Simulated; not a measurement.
Isoelectronic series with 41 electrons, all held in the configuration [Kr] 4d4 5s1, which need not be the ground one along the series. Calculated with a radial shooting solver on a logarithmic mesh with Libxc functionals: Dirac Kohn-Sham, LDA (Slater exchange, Perdew-Wang correlation), spin-unpolarised, spherical densities, finite nucleus; open shells fill j = l - 1/2 first; Fermi nuclear charge, rms radius of each element as measured or else 0.836 A^(1/3) + 0.57 fm. Total energies (hartree) and mean radii <r> (bohr) (* marks an orbital that is empty in some or all of the ions):

ion,E (hartree),4d5/2*,4d3/2,5s1/2,4p3/2,4p1/2
Nb,-3816.00894,2.242,2.207,3.691,1.314,1.281
In8+,-5857.07840,0.9774,0.9697,1.702,0.8743,0.8507
La16+,-8392.4281,0.6863,0.6798,1.183,0.6579,0.6363
Tb24+,-11446.6979,0.5355,0.5292,0.9142,0.5288,0.5073
Ta32+,-15054.2843,0.4407,0.4343,0.7447,0.4422,0.4198
Tl40+,-19261.7833,0.3749,0.3683,0.6259,0.3797,0.3558
Ac48+,-24132.0926,0.3264,0.3193,0.5372,0.3322,0.3065
Bk56+,-29753.1035,0.2889,0.2815,0.4675,0.2948,0.2669
Db64+,-36250.4260,0.2591,0.2512,0.4108,0.2646,0.2339

4d5/2 drops below 5s1/2 between Nb and In8+. 4d3/2 drops below 5s1/2 between Nb and In8+.

Cost: 9 timed runs behind this took 0.12 to 0.15 s of wall time each (median 0.13 s), on one thread (processor not recorded).
